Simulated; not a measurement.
Reactions of C3H10OSi (`CCCO[SiH3]`).

Calculated with an electronic-structure code (gas phase, PBE0-D4/def2-TZVP geometries, no zero-point term in ΔE). CCSD(T)/CBS adds triple-zeta CCSD(T) − MP2 to the extrapolated MP2 energy (def2 sets, frozen cores). This one scheme is used for every species. DFT in def2-TZVPP. For Ge, Se outer-core shells are correlated without core-valence functions, which leaves a few kJ/mol of doubt a bond. Scalar relativity is left out up to krypton. Each species was taken in one conformer, which may not be the lowest.

```json
{"reaction": "`CCCO[SiH3]` + `O[SiH2]N[SiH3]` → `[SiH3]N[SiH2]O[SiH3]` + `CCCO`", "HF/CBS(def2) (kJ/mol)": "-20", "ωB97M-V (kJ/mol)": "-16", "MP2/CBS(def2) (kJ/mol)": "-16"}
{"reaction": "`CCCO[SiH3]` + `C=CC(=O)O` → `C=CC(=O)OCC` + `CO[SiH3]`", "HF/CBS(def2) (kJ/mol)": "38", "ωB97M-V (kJ/mol)": "41", "MP2/CBS(def2) (kJ/mol)": "46"}
{"reaction": "`CCCO[SiH3]` + `C=CF` → `C=C(F)[SiH3]` + `CCCO`", "HF/CBS(def2) (kJ/mol)": "112", "ωB97M-V (kJ/mol)": "93", "MP2/CBS(def2) (kJ/mol)": "97"}
{"reaction": "`CCCO[SiH3]` + `[Cl][GeH3]` → `[SiH3][GeH2][Cl]` + `CCCO`", "HF/CBS(def2) (kJ/mol)": "94", "ωB97M-V (kJ/mol)": "72", "MP2/CBS(def2) (kJ/mol)": "75"}
{"reaction": "`CCCO[SiH3]` + `S[SiH2][SeH]` → `CS[SiH2][SeH]` + `CCO[SiH3]`", "HF/CBS(def2) (kJ/mol)": "15", "ωB97M-V (kJ/mol)": "9", "MP2/CBS(def2) (kJ/mol)": "6"}
{"reaction": "`CCCO[SiH3]` + H₂O → `OCCO[SiH3]` + CH₄", "HF/CBS(def2) (kJ/mol)": "23", "ωB97M-V (kJ/mol)": "27", "MP2/CBS(def2) (kJ/mol)": "41"}
{"reaction": "`CCCO[SiH3]` + `OB([SiH3])OCF` → `OB([SiH3])O[SiH3]` + `CCCOCF`", "HF/CBS(def2) (kJ/mol)": "-22", "ωB97M-V (kJ/mol)": "-26", "MP2/CBS(def2) (kJ/mol)": "-27"}
{"reaction": "`CCCO[SiH3]` + `NB(F)F` → `FB(F)N[SiH3]` + `CCCO`", "HF/CBS(def2) (kJ/mol)": "52", "ωB97M-V (kJ/mol)": "45", "MP2/CBS(def2) (kJ/mol)": "46"}
{"reaction": "`CCCO[SiH3]` + `C=C[Si](O)(O)C=C` → `C=C[Si](O)(O)[SiH3]` + `C=COCCC`", "HF/CBS(def2) (kJ/mol)": "165", "ωB97M-V (kJ/mol)": "144", "MP2/CBS(def2) (kJ/mol)": "155"}
{"reaction": "`CCCO[SiH3]` + `C[SiH](O)S` → `C[SiH](S)O[SiH3]` + `CCCO`", "HF/CBS(def2) (kJ/mol)": "-17", "ωB97M-V (kJ/mol)": "-14", "MP2/CBS(def2) (kJ/mol)": "-14"}
```

(1) Give the CCSD(T)/CBS values in the same order. (Best estimate.)

Largest T1 diagnostic: 0.015, for `C=CC(=O)O`.

Answers

(1) The calculation gave: -17, 43, 94, 69, 9, 35, -26, 45, 146, -15 kJ/mol.

Wall-clock times of runs on species here (3 to 16 atoms): PBE0-D4/def2-TZVPP single point (27 runs), 0.2 to 7 s each on 2 to 4 threads, plus one NVIDIA H100 GPU for 6 of the runs; wB97M-V/def2-TZVPP single point (27 runs), 0.55 to 27 s each on 2 to 4 threads, plus one NVIDIA H100 GPU for 6 of the runs; PBE0-D4/def2-TZVP relaxation (27 runs), 0.8 s to 6.5 min each on 2 to 4 threads, plus one NVIDIA H100 GPU for 6 of the runs; PBE0-D4/def2-TZVP vibrational analysis (14 runs), 0.8 s to 3.4 min each on 2 to 4 threads. They ran on various AMD EPYC, Arm Neoverse and Intel Xeon processors (where recorded). Some hosts and some GPUs were shared, and the program was a development build.
